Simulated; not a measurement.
The numbers below are computed, except where a source is named.
The protactinium ion Pa2+, 89 electrons, occupied as [Rn] 5f2 6d1.

Level of theory: scalar-relativistic Kohn-Sham, BLYP, spin-polarised, spherical densities, finite nucleus; open shells are filled with parallel spins first (spin-orbit coupling, left out, can overturn this in heavy ions); Fermi nuclear charge, rms radius 5.6995 fm (a radial shooting solver on a logarithmic mesh with Libxc functionals).

Energy parts (hartree):
| part | energy |
|---|---|
| total | -27191.1786 |
| kinetic | 31796.9430 |
| electron-nucleus | -68627.3190 |
| Hartree | 10102.6002 |
| exchange-correlation | -463.4028 |

Orbitals (lengths in bohr, moments of r in powers of bohr; r(90%) holds 90 % of the orbital's charge):
orbital  occ.  eigenvalue (hartree)  r(90%)      <r>   <1/r>
1s down     1             -4149.390  0.0257  0.01388   120.2
1s up       1             -4149.390  0.0257  0.01388   120.2
2s up       1             -773.0672  0.0910  0.05827   28.33
2s down     1             -773.0666  0.0910  0.05827   28.33
2p up       3             -645.1873  0.0885  0.05412   23.82
2p down     3             -645.1868  0.0885  0.05412   23.82
3s up       1             -194.7805   0.221   0.1503   10.46
3s down     1             -194.7747   0.221   0.1503   10.46
3p up       3             -159.1591   0.231   0.1543   9.182
3p down     3             -159.1530   0.231   0.1543   9.182
3d up       5             -127.6135   0.217   0.1402   8.530
3d down     5             -127.6087   0.217   0.1402   8.531
4s up       1             -49.59015   0.466   0.3260   4.559
4s down     1             -49.58586   0.466   0.3260   4.559
4p up       3             -37.94170   0.506   0.3506   4.023
4p down     3             -37.93807   0.506   0.3506   4.022
4d up       5             -26.00430   0.539   0.3643   3.633
4d down     5             -26.00034   0.539   0.3643   3.633
4f up       7             -13.28535   0.562   0.3623   3.287
4f down     7             -13.27932   0.562   0.3622   3.287
5s up       1             -11.28472   0.963   0.6824   2.044
5s down     1             -11.26372   0.962   0.6818   2.046
5p up       3              -7.71065    1.09   0.7684   1.765
5p down     3              -7.68280    1.09   0.7675   1.767
5d up       5              -3.89934    1.32   0.9076   1.456
5d down     5              -3.86357    1.32   0.9060   1.459
6s up       1              -2.16155    2.14    1.508  0.8718
6s down     1              -2.11515    2.14    1.508  0.8716
6p up       3              -1.30460    2.66    1.849  0.6970
6p down     3              -1.25999    2.67    1.855  0.6951
5f up       2              -0.56554    2.52    1.542  0.8698
6d up       1              -0.52607    4.16    2.796  0.4512
5f down     0              -0.52166    2.56    1.555  0.8671
6d down     0              -0.49356    4.29    2.869  0.4400

The highest occupied level is 6d up at -14.315 eV. The electron density at the nucleus is 6.301e+06 e/bohr^3 (large components only).

Time and hardware: the calculation behind this took 0.46 s on one thread (processor not recorded).
